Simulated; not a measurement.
Results of a calculation; reference values are marked as such.
Species: Ra3+. Configuration: [Hg] 6p5. Code: a radial shooting solver on a logarithmic mesh with Libxc functionals. Model: Dirac Kohn-Sham, PBE, spin-unpolarised, spherical densities, point nucleus; open shells fill j = l - 1/2 first.

Radial electron density D(r) = 4 pi r^2 rho(r):

r (bohr),D(r) (e/bohr)
0.0006707,10.56
0.0009163,16.31
0.001252,24.78
0.00171,36.85
0.002336,53.18
0.003192,73.72
0.004395,97.37
0.006005,118.7
0.008203,131.8
0.01121,131.7
0.01531,121.8
0.02108,118.3
0.02881,137.4
0.03935,164.7
0.05376,161.3
0.07345,136.5
0.1003,148.2
0.1382,157.3
0.1888,108.8
0.2579,102.9
0.3523,107.9
0.4813,58.82
0.6576,35.40
0.9056,25.84
1.237,12.79
1.69,6.963
2.309,3.095
3.154,0.6239
4.309,0.04328
5.935,0.0006135

D(r) has 4 maxima, at r = 0.00955, 0.0447, 0.125, 0.312 bohr, and minima at 0.0193, 0.0796, 0.223 bohr, inside which lie 2.06, 10.99, 30.08 electrons.

Cost: the calculation behind this took 0.27 s of wall time on one thread (processor not recorded).
